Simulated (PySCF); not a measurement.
C4H3O4S (charge -1).
Z-matrix (Å and degrees, GFN2-xTB geometry), rows numbered from 1:
```
O 
S   1  1.4579
O   2  1.4572  1  114.56
O   2  1.4574  1  114.50  3   135.60
C   2  1.8238  1  102.75  3  -112.27
C   5  1.3619  2  130.08  1    -1.48
C   6  1.4177  5  106.35  2  -179.85
C   7  1.3614  6  105.58  5     0.08
O   5  1.3412  2  119.80  1   178.79
H   6  1.0698  5  125.58  2     0.04
H   7  1.0733  6  127.57  5  -179.80
H   8  1.0738  7  132.06  6   179.83
```

NICS is the negative of the GIAO shielding at a point without a nucleus: at the ring centre (0) and 1 Å above and below it (1); zz is the component along the ring normal. Level: GIAO PBE0/pcSseg-1 (PySCF, non-relativistic, gas phase) on the GFN2-xTB geometry, one conformer.

Ring bond lengths (Å), with Mayer bond orders in brackets: C5–C6 1.362 (1.54), C6–C7 1.418 (1.25), C7–C8 1.361 (1.59), C8–O9 1.346 (1.10), O9–C5 1.341 (1.05).

What do the NICS probes read (ppm)?

```csv
ring,type,NICS(0),"NICS(1), two faces","NICS(1)zz, two faces",rms pucker (Å),"centre to ring atoms, mean (Å)"
C5–C6–C7–C8–O9,5-membered ring with O; formal bonds all aromatic,-12.7,-10.6 / -10.6,-26.3 / -26.3,0.00,1.16
```

What do they say, and how far can they be read as aromaticity?

- C5–C6–C7–C8–O9: mean NICS(1)zz -26.3 ppm, shielded. The ring is flat and has no four-coordinate atom; by the NICS criterion it is aromatic.

What does the geometric index give? HOMA = 1 − mean of α(R − Ropt)² over the ring bonds, with Krygowski's 1993 parameters (CC: Ropt 1.388 Å, α 257.7 Å⁻²; CO: Ropt 1.265 Å, α 157.38 Å⁻²).

- C5–C6–C7–C8–O9: HOMA 0.49; the largest term is that of C8–O9, α(R − Ropt)² = 1.04.

Give the inner angles of the rings and the Hirshfeld charges of the ring atoms.

- C5–C6–C7–C8–O9: C5 110.1° (+0.018 e), C6 106.3° (-0.113 e), C7 105.6° (-0.113 e), C8 110.5° (-0.022 e), O9 107.5° (-0.066 e); sum 540.0° against 540° for a flat convex ring.

The run took 25 s on an x86-64 server with one thread, no GPU (shared host). This is the whole shielding run at PBE0/pcSseg-1, SCF included.
